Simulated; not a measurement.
The same isomerisation along the group F, Cl, Br, I.

Program: an electronic-structure code. Geometries: PBE0-D4/def2-TZVP. ΔE: electronic, gas phase. CCSD(T)/CBS adds triple-zeta CCSD(T) − MP2 to the extrapolated MP2 energy (def2 sets, frozen cores). DFT in def2-TZVPP. B3LYP here is the variant with VWN-RPA as its local correlation; programs differ in this. def2 core potentials past Kr. For Br, I outer-core shells are correlated without core-valence functions, which leaves a few kJ/mol of doubt a bond. Scalar relativity is left out up to krypton. Each species was taken in one conformer, which may not be the lowest.

```json
{"reaction": "`CCCF` → `CC(C)F`", "CCSD(T)/CBS(def2) (kcal/mol)": "-4.5"}
{"reaction": "`CCCCl` → `CC(C)Cl`", "CCSD(T)/CBS(def2) (kcal/mol)": "?"}
{"reaction": "`CCCBr` → `CC(C)Br`", "CCSD(T)/CBS(def2) (kcal/mol)": "-2.6"}
{"reaction": "`CCCI` → `CC(C)I`", "CCSD(T)/CBS(def2) (kcal/mol)": "-1.7"}
```

Question: Fill in the missing values. (An estimate is asked.)

Answer: The calculation gave: `CCCCl` → `CC(C)Cl`: -2.8 kcal/mol.

Largest T1 diagnostic: 0.010, for `CC(C)F`.

Wall times of runs on species here (11 atoms): PBE0-D4/def2-TZVPP single point (8 runs), 1.7 to 4.2 s each; CCSD(T)/def2-TZVPP single point (8 runs), 36 s to 7.6 min each. They ran on 2 to 4 threads of various Arm Neoverse and Intel Xeon processors (where recorded). Some hosts were shared, and the program was a development build.
